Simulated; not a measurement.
The osmium ion Os2+, 74 electrons, occupied as [Kr] 4d10 4f14 5s1 5p6 5d6 6d1 (not the ground configuration).

All-electron calculation, Dirac Kohn-Sham, LDA (Slater exchange, VWN5 correlation), spin-unpolarised, spherical densities, finite nucleus; open shells are shared between the two j in proportion to 2j + 1; Fermi nuclear charge, rms radius 5.4126 fm. Program: a radial shooting solver on a logarithmic mesh with Libxc functionals.

Energy parts (hartree):
part                       energy
total                 -17263.8933
kinetic                19579.5911
electron-nucleus      -43179.8589
Hartree                 6666.1982
exchange-correlation    -329.8236

Orbitals (lengths in bohr, moments of r in powers of bohr; r(90%) holds 90 % of the orbital's charge):
[
 {"orbital": "1s1/2", "occ.": "2", "eigenvalue (hartree)": "-2708.607", "<1/r>": "90.34", "<r^2>": "0.0004342", "r(90%)": "0.0324", "small-component weight": "8.25e-02"},
 {"orbital": "2s1/2", "occ.": "2", "eigenvalue (hartree)": "-472.3589", "<1/r>": "22.07", "<r^2>": "0.006593", "r(90%)": "0.116", "small-component weight": "1.88e-02"},
 {"orbital": "2p1/2", "occ.": "2", "eigenvalue (hartree)": "-452.5593", "<1/r>": "22.05", "<r^2>": "0.004687", "r(90%)": "0.102", "small-component weight": "1.89e-02"},
 {"orbital": "2p3/2", "occ.": "4", "eigenvalue (hartree)": "-396.3493", "<1/r>": "18.31", "<r^2>": "0.005882", "r(90%)": "0.113", "small-component weight": "1.69e-02"},
 {"orbital": "3s1/2", "occ.": "2", "eigenvalue (hartree)": "-110.7203", "<1/r>": "8.102", "<r^2>": "0.04298", "r(90%)": "0.285", "small-component weight": "6.21e-03"},
 {"orbital": "3p1/2", "occ.": "2", "eigenvalue (hartree)": "-101.8135", "<1/r>": "8.023", "<r^2>": "0.03930", "r(90%)": "0.276", "small-component weight": "6.17e-03"},
 {"orbital": "3p3/2", "occ.": "4", "eigenvalue (hartree)": "-89.55895", "<1/r>": "7.051", "<r^2>": "0.04582", "r(90%)": "0.297", "small-component weight": "5.61e-03"},
 {"orbital": "3d3/2", "occ.": "4", "eigenvalue (hartree)": "-74.53702", "<1/r>": "6.950", "<r^2>": "0.03535", "r(90%)": "0.270", "small-component weight": "5.50e-03"},
 {"orbital": "3d5/2", "occ.": "6", "eigenvalue (hartree)": "-71.87993", "<1/r>": "6.723", "<r^2>": "0.03713", "r(90%)": "0.276", "small-component weight": "5.34e-03"},
 {"orbital": "4s1/2", "occ.": "2", "eigenvalue (hartree)": "-24.18294", "<1/r>": "3.418", "<r^2>": "0.2109", "r(90%)": "0.621", "small-component weight": "2.08e-03"},
 {"orbital": "4p1/2", "occ.": "2", "eigenvalue (hartree)": "-20.44096", "<1/r>": "3.310", "<r^2>": "0.2164", "r(90%)": "0.634", "small-component weight": "1.99e-03"},
 {"orbital": "4p3/2", "occ.": "4", "eigenvalue (hartree)": "-17.55342", "<1/r>": "2.970", "<r^2>": "0.2509", "r(90%)": "0.682", "small-component weight": "1.77e-03"},
 {"orbital": "4d3/2", "occ.": "4", "eigenvalue (hartree)": "-11.38838", "<1/r>": "2.762", "<r^2>": "0.2697", "r(90%)": "0.723", "small-component weight": "1.57e-03"},
 {"orbital": "4d5/2", "occ.": "6", "eigenvalue (hartree)": "-10.85314", "<1/r>": "2.681", "<r^2>": "0.2823", "r(90%)": "0.739", "small-component weight": "1.51e-03"},
 {"orbital": "4f5/2", "occ.": "6", "eigenvalue (hartree)": "-3.03535", "<1/r>": "2.265", "<r^2>": "0.3710", "r(90%)": "0.895", "small-component weight": "1.13e-03"},
 {"orbital": "4f7/2", "occ.": "8", "eigenvalue (hartree)": "-2.93150", "<1/r>": "2.233", "<r^2>": "0.3819", "r(90%)": "0.908", "small-component weight": "1.11e-03"},
 {"orbital": "5s1/2", "occ.": "1", "eigenvalue (hartree)": "-4.37300", "<1/r>": "1.364", "<r^2>": "1.117", "r(90%)": "1.43", "small-component weight": "5.01e-04"},
 {"orbital": "5p1/2", "occ.": "2", "eigenvalue (hartree)": "-3.19781", "<1/r>": "1.241", "<r^2>": "1.325", "r(90%)": "1.57", "small-component weight": "4.25e-04"},
 {"orbital": "5p3/2", "occ.": "4", "eigenvalue (hartree)": "-2.72552", "<1/r>": "1.122", "<r^2>": "1.567", "r(90%)": "1.71", "small-component weight": "3.65e-04"},
 {"orbital": "5d3/2", "occ.": "2.4", "eigenvalue (hartree)": "-1.15158", "<1/r>": "0.8338", "<r^2>": "2.816", "r(90%)": "2.36", "small-component weight": "2.08e-04"},
 {"orbital": "5d5/2", "occ.": "3.6", "eigenvalue (hartree)": "-1.10182", "<1/r>": "0.8077", "<r^2>": "2.984", "r(90%)": "2.43", "small-component weight": "1.96e-04"},
 {"orbital": "6d3/2", "occ.": "0.4", "eigenvalue (hartree)": "-0.34018", "<1/r>": "0.2727", "<r^2>": "24.11", "r(90%)": "6.68", "small-component weight": "2.93e-05"},
 {"orbital": "6d5/2", "occ.": "0.6", "eigenvalue (hartree)": "-0.33453", "<1/r>": "0.2685", "<r^2>": "24.91", "r(90%)": "6.78", "small-component weight": "2.87e-05"}
]

The highest occupied level is 6d5/2 at -9.103 eV. The electron density at the nucleus is 1.667e+06 e/bohr^3. The density falls to 0.001 e/bohr^3 at r = 4.70 bohr. Summed over all electrons, <r^2> = 62.80 bohr^2, which gives a Langevin (diamagnetic) susceptibility term of -49.7 x 10^-6 cm^3/mol.

Cost: the calculation behind this took 0.17 s on one thread (processor not recorded).
